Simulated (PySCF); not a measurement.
# Polarisability and C₆ of Rn²⁺ (radon, charge +2)

[Xe] 4f14 5d10 6s2 6p4, high-spin 3P determinant. All numbers are calculated (PySCF 2.14, a scalar-relativistic core potential, in aug-cc-pV5Z-PP with ECP60MDF (8s8p6d4f3g2h, 139 functions)). Coupled (time-dependent) response in atomic units; α is the mean over directions.

| method | mean α (bohr³) | α xx, yy, zz | C₆ (like pair) | S(−4) |
| --- | --- | --- | --- | --- |
| UHF | 15.23 | 14.96, 15.75, 14.96 | 129.0 | 34.67 |

S(−4) is the Cauchy moment in α(ω) = α(0) + S(−4) ω² + …

Spin-orbit coupling is absent.

α(iu) at UHF:

| u (hartree) | α(iu) (bohr³) |
| --- | --- |
| 0 | 15.23 |
| 0.0500 | 15.14 |
| 0.100 | 14.89 |
| 0.200 | 13.97 |
| 0.300 | 12.71 |
| 0.500 | 9.977 |
| 0.750 | 7.242 |
| 1.00 | 5.411 |
| 1.50 | 3.381 |
| 2.00 | 2.366 |
| 3.00 | 1.392 |
| 5.00 | 0.6625 |

A single London oscillator, α(iu) = α/(1 + u²/ω²), gives C₆ = (3/4) ω α². Matching the computed C₆ needs ω = 4 × 129.0 / (3 × 15.23²) = 0.742 hartree.

For an ion, C₆ is the dispersion term alone; charge-induced terms of lower order in 1/R come first.

The components differ because the open shell of this determinant is not spherical; for a pure term their mean is the scalar polarisability.

Energies and moments cover only the electrons outside the core potential. Spin-orbit coupling is strong in this species (close to jj coupling), so the high-spin LS determinant is a model state, not a physical level.
